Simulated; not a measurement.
The same path of CH$_{6}$BNSi (10 atoms, charge 0, multiplicity 1) was run twice with different band settings. The coordinate that changes most is the height of N1 over the plane of its neighbours.

Method: RHF/STO-3G.

Relaxed end points:

```xyz
10
Properties=species:S:1:pos:R:3
N -0.496 1.505 0.069
C 0.259 0.249 0.301
B -0.553 -1.032 0.732
Si 0.328 -1.136 -0.922
H 0.142 2.180 -0.388
H -0.697 1.933 0.990
H 1.186 0.373 0.861
H -1.291 -1.345 1.563
H -0.399 -1.032 -2.137
H 1.604 -1.745 -1.067
```

```xyz
10
Properties=species:S:1:pos:R:3
N -0.214 1.638 0.489
C 0.318 0.255 0.404
B -0.477 -1.018 0.824
Si 0.290 -1.079 -0.892
H 0.313 2.224 -0.183
H -1.179 1.637 0.116
H 1.308 0.223 0.859
H -1.274 -1.321 1.603
H -0.564 -0.978 -2.023
H 1.562 -1.633 -1.194
```

Common settings: movable images 5; climbing image yes; optimiser quadratic models (default); start path through a guess of the saddle point; force threshold 0.05 eV/Å; iteration limit 60; end points relaxed.

| run | spring |
| --- | --- |
| 1 | 5.0 eV/Å² |
| 2 | 20.0 eV/Å² |

Problem. What does each run give, and how far can it be trusted?

Solution. Run 1: converged after 17 iterations, highest image 0.453 eV above the first end. A vibrational analysis at the climbing image gives one clearly imaginary mode, 873i cm⁻¹: a first-order saddle point.
Run 2: converged after 16 iterations, highest image 0.453 eV above the first end. Another band between the same ends (5 images) ends at a top of the same energy, where a vibrational analysis finds 1 clearly imaginary mode.
Limits of this set-up: minimal basis.

Run times: 5 timed runs behind this took 12 to 42 s of wall time each (median 27 s), on one thread of Arm Neoverse V1. Launch command: `dft run input.yaml --threads 1 --pin off --max-ram 2048MiB --backend cpu --events-out ev --progress --plain --runs-dir out`. The hosts were shared with other jobs. The program was a development build.
